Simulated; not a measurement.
# Counterpoise correction, worked out

The pair of Li⁺ (SMILES [Li+], atom 1) and C2H7N (SMILES CNC, atoms 2–11), both closed shells, in one local arrangement (a lower one may exist), relaxed at PBE0-D4/def2-TZVP:

```
11
angstrom
Li 0.0030 2.0798 -0.9994
C 1.0669 -0.4806 -0.4278
N 0.1617 0.5256 0.1600
C -1.1634 -0.0593 0.4419
H 2.0666 -0.0617 -0.5530
H 0.6893 -0.7894 -1.4049
H 1.1416 -1.3733 0.1995
H 0.5617 0.7919 1.0567
H -1.6449 -0.3485 -0.4946
H -1.7960 0.6680 0.9532
H -1.0865 -0.9524 1.0684
```

Basis: def2-TZVPPD; cores frozen in the correlated methods. The outer core shell of Li, Na, Mg and K is correlated.

MP2 total energies in eV:

| system | geometry | basis functions | energy |
| --- | --- | --- | --- |
| pair | pair | all | -3869.67443 |
| Li⁺ | as in the pair | all (partner as ghosts) | -197.73248 |
| C2H7N | as in the pair | all (partner as ghosts) | -3670.15213 |
| Li⁺ | as in the pair | its own | -197.72650 |
| C2H7N | as in the pair | its own | -3670.14269 |
| Li⁺ | free (PBE0-D4 minimum) | its own | -197.72650 |
| C2H7N | free (PBE0-D4 minimum) | its own | -3670.16239 |

Q: Work out the interaction energy with and without the counterpoise correction, the superposition error, and the binding energy from the relaxed fragments.

A: Without correction: -3869.67443 − (-197.72650) − (-3670.14269) = -1.80524 eV.
With correction (each fragment in the whole basis): -3869.67443 − (-197.73248) − (-3670.15213) = -1.78982 eV = -41.27 kcal/mol.
The superposition error is the difference, 0.01542 eV, 1 % of the uncorrected value: each fragment borrows its partner's functions.
Deformation from the free shapes: 0.00000 eV for Li⁺ and 0.01970 eV for C2H7N.
Binding energy from relaxed fragments: -1.78982 + 0.00000 + 0.01970 = -1.77012 eV = -40.82 kcal/mol (electronic, without zero-point energy; negative means bound). For comparison, the corrected interaction energy by CCSD(T) at an estimated basis limit (MP2 extrapolated from triple and quadruple zeta, plus CCSD(T) − MP2 in triple zeta) is -1.824 eV.

T1 diagnostic: at most 0.009.

For scale, one of the runs: CCSD(T)/def2-TZVPPD, 252 basis functions, launched by `dft run in.yaml --threads 4 --pin off --events-out ev --progress --plain --max-ram 9574MiB`. Hardware: 4 CPU threads of an Arm Neoverse V1, shared host. Wall time 87 s; peak host memory 5.8 GiB.
